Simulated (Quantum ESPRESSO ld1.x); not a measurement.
All-electron atom: Md LXXXI in [Ar] 3d3 (the NIST ground configuration).

Calculated with ld1.x of Quantum ESPRESSO 7.5: Dirac Kohn-Sham, relativistic LDA (MacDonald-Vosko exchange, VWN5 correlation), spin-unpolarised, spherical densities, point nucleus; open shells fill j = l - 1/2 first.

Energy parts (eV):
part                    energy
total                  -760553
kinetic                1042229
electron-nucleus      -1873378
Hartree                  76082
exchange-correlation     -5487

Orbitals (lengths in bohr, moments of r in powers of bohr; <r^-3> diverges for s and p1/2; r(max) is where P^2 peaks; r(90%) holds 90 % of the orbital's charge):
| orbital | occ. | eigenvalue (eV) | r(max) | <r^-3> | r(90%) | <r> | small-component weight |
|---|---|---|---|---|---|---|---|
| 1s1/2 | 2 | -151992.940 | 0.006787 | - | 0.0222 | 0.01183 | 1.59e-01 |
| 2s1/2 | 2 | -34915.758 | 0.04185 | - | 0.0774 | 0.04853 | 3.85e-02 |
| 2p1/2 | 2 | -34028.201 | 0.02901 | - | 0.0665 | 0.03878 | 3.85e-02 |
| 2p3/2 | 4 | -27897.704 | 0.03907 | 50010 | 0.0813 | 0.05005 | 3.13e-02 |
| 3s1/2 | 2 | -13422.884 | 0.1161 | - | 0.180 | 0.1223 | 1.46e-02 |
| 3p1/2 | 2 | -13078.833 | 0.1065 | - | 0.172 | 0.1137 | 1.45e-02 |
| 3p3/2 | 4 | -11464.396 | 0.1246 | 14650 | 0.196 | 0.1314 | 1.25e-02 |
| 3d3/2 | 3 | -11033.673 | 0.09390 | 2683 | 0.172 | 0.1116 | 1.23e-02 |
| 3d5/2 | 0 | -10707.674 | 0.09854 | 1953 | 0.178 | 0.1167 | 1.18e-02 |
| 4s1/2 | 0 | -6944.193 | 0.2369 | - | 0.334 | 0.2349 | 7.32e-03 |
| 4p1/2 | 0 | -6795.409 | 0.2296 | - | 0.328 | 0.2280 | 7.24e-03 |
| 4p3/2 | 0 | -6174.794 | 0.2561 | 5908 | 0.360 | 0.2522 | 6.53e-03 |

The highest occupied level is 3d3/2 at -11033.7 eV. The density falls to 0.001 e/bohr^3 at r = 0.43 bohr.

Run time: the run behind this took 0.65 s (wall time) on one thread of Intel Xeon at 2.6 GHz. The host was shared with other jobs, which can slow a run.
